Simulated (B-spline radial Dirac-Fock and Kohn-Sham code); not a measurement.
## X-ray lines that fill the M4 vacancy in Fm²⁺

System: fermium as Fm²⁺, [Rn] 5f12, inside a Watson sphere of charge -2 and radius 2.4 Å (a model of the Madelung potential; inside it an electron's potential energy is raised by 12.0 eV).

These are calculated numbers from a radial atomic solver; the model is independent-particle rates on relativistic LDA orbitals of the hole state (multipoles up to L = 3, Coulomb Auger matrix elements, transition energies from Dirac-Fock).

```
 line  multipole  energy (eV)  width (meV)  share (%)
M4-N2         E1       2995.4         12.5       3.90
M4-N3         E1       3370.3        0.964      0.301
M4-N6         E1            –          276       86.3
M4-O2         E1       4381.2         3.07      0.961
M4-O3         E1       4476.3        0.239     0.0748
M4-P2         E1       4717.6        0.515      0.161
M4-O6         E1       4749.5         26.5       8.28
```

The listed lines hold 100.0 % of the radiative rate. A dash stands for an energy that rests on an unreliable hole state. The radiative width is 0.320 eV in the length form and 0.322 eV in the velocity form; the two differ because the transition energies are not eigenvalue differences of the potential that gave the orbitals.
